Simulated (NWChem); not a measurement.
|  | SMILES | formula | geometry optimised at |
|---|---|---|---|
| A | [NH2][Zr]([NH2])([F])[F] | ZrN2H4F2 | PBE0/def2-SVP |
| B | [SeH][GeH3] | GeH4Se | PBE0/def2-SVP |
| C | [I][Al]([I])[I] | AlI3 | PBE0/def2-SVP |
| D | [I][GeH3] | GeH3I | PBE0/def2-SVP |

Rank by dipole moment, lowest first, as NWChem gives it at Hartree-Fock/def2-SVP; def2 core potentials past Kr. Flexible species stand in one conformer each, which need not be the lowest.

C (0.00 D), B (1.36 D), D (1.99 D), A (2.94 D)
